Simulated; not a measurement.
The copper ion Cu3+, 26 electrons, occupied as [Ar] 3d8. All-electron calculation, Dirac Kohn-Sham, exchange-only B88, spin-unpolarised, spherical densities, point nucleus; open shells fill j = l - 1/2 first. Program: a radial shooting solver on a logarithmic mesh with Libxc functionals.

Radial electron density D(r) = 4 pi r^2 rho(r):

r (bohr),D(r) (e/bohr)
0.002582,1.369
0.003362,2.192
0.004413,3.509
0.005747,5.441
0.007543,8.343
0.009822,12.25
0.01279,17.29
0.01679,23.38
0.02186,29.32
0.02869,33.95
0.03736,35.42
0.04865,33.35
0.06386,29.51
0.08315,28.25
0.1091,32.47
0.1421,38.78
0.1851,39.25
0.2429,30.07
0.3163,19.84
0.4151,18.12
0.5406,21.82
0.7039,20.67
0.9239,13.24
1.203,6.039
1.579,1.976
2.056,0.4991
2.677,0.08496
3.514,0.007256
4.576,0.0002758

D(r) has 3 maxima, at r = 0.0365, 0.165, 0.595 bohr, and minima at 0.0786, 0.377 bohr, inside which lie 2.12, 10.84 electrons.

The run behind this took 0.13 s of wall time on one thread (processor not recorded).
